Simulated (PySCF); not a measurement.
Mayer bond orders and bond lengths

C6H11N.
Atom-mapped SMILES: `[CH2:1]=[CH:2][C@@H:3]1[CH2:4][CH2:5][CH2:6][NH:7]1` (hydrogens: H8, H9 on C1; H10 on C2; H11 on C3; H12, H13 on C4; H14, H15 on C5; H16, H17 on C6; H18 on N7)

Cartesian coordinates in Å at the GFN2-xTB level; atoms count from 1:
```
atom  x, y, z in Å
C1     2.712   -0.120    0.088
C2     1.743    0.697   -0.277
C3     0.404    0.275   -0.793
C4    -0.766    1.093   -0.172
C5    -1.914    0.081   -0.042
C6    -1.354   -1.196   -0.704
N7     0.090   -1.129   -0.566
H8     3.656    0.247    0.453
H9     2.604   -1.189    0.021
H10    1.879    1.770   -0.225
H11    0.392    0.426   -1.883
H12   -0.473    1.481    0.804
H13   -1.032    1.937   -0.807
H14   -2.825    0.421   -0.531
H15   -2.143   -0.112    1.007
H16   -1.746   -2.113   -0.266
H17   -1.586   -1.194   -1.774
H18    0.347   -1.369    0.388
```

Bond orders from the PBE0/pcSseg-1 density (PySCF). The structure is a single GFN2-xTB conformer in the gas phase; no vibrational or solvent corrections.

(1) How far do the computed orders between heavy atoms stray from the drawn ones?

(2) Give the Mayer order of every bond, beside its length.

## Answers

(1) The largest departure is 0.045, at C4–C5 (drawn single, 1.045).

(2) 
```csv
bond,drawn as,length (Å),Mayer order
C1–C2,double,1.320,2.003
C2–C3,single,1.496,1.011
C3–C4,single,1.557,0.981
C4–C5,single,1.536,1.045
C5–C6,single,1.543,1.021
C6–N7,single,1.452,1.014
N7–C3,single,1.457,1.008
C1–H8,single,1.077,0.951
C1–H9,single,1.076,0.944
C2–H10,single,1.083,0.957
C3–H11,single,1.100,0.913
C4–H12,single,1.091,0.954
C4–H13,single,1.089,0.948
C5–H14,single,1.088,0.952
C5–H15,single,1.091,0.952
C6–H16,single,1.089,0.960
C6–H17,single,1.094,0.946
N7–H18,single,1.017,0.921
```

By pair of heavy elements: C–C: lowest C3–C4 (0.981, 1.557 Å), highest C1–C2 (2.003, 1.320 Å); in 1 of the 10 pairs the longer bond (by over 0.003 Å) has the higher order (by 0.02 or more). C–N: all 2 within 0.02 of one another (1.008 to 1.014).

Question: Sum the orders of all bonds at each heavy atom with more than one neighbour and set the sums beside the valence in the SMILES.

Answer: C1 3.898 (drawn 4), C2 3.971 (drawn 4), C3 3.913 (drawn 4), C4 3.928 (drawn 4), C5 3.970 (drawn 4), C6 3.941 (drawn 4), N7 2.943 (drawn 3). Orders between atoms that aren't bonded are not in these sums.

The Mayer order sums products of elements of PS (density times overlap matrix) between the two atoms' basis functions, so it depends on the basis set.

The PBE0/pcSseg-1 NMR shielding run behind this (18 atoms in its input) took 70 s (wall time) on one thread of Intel Xeon at 2.5 GHz, with a peak memory of 0.74 GiB. The host was shared with other jobs.
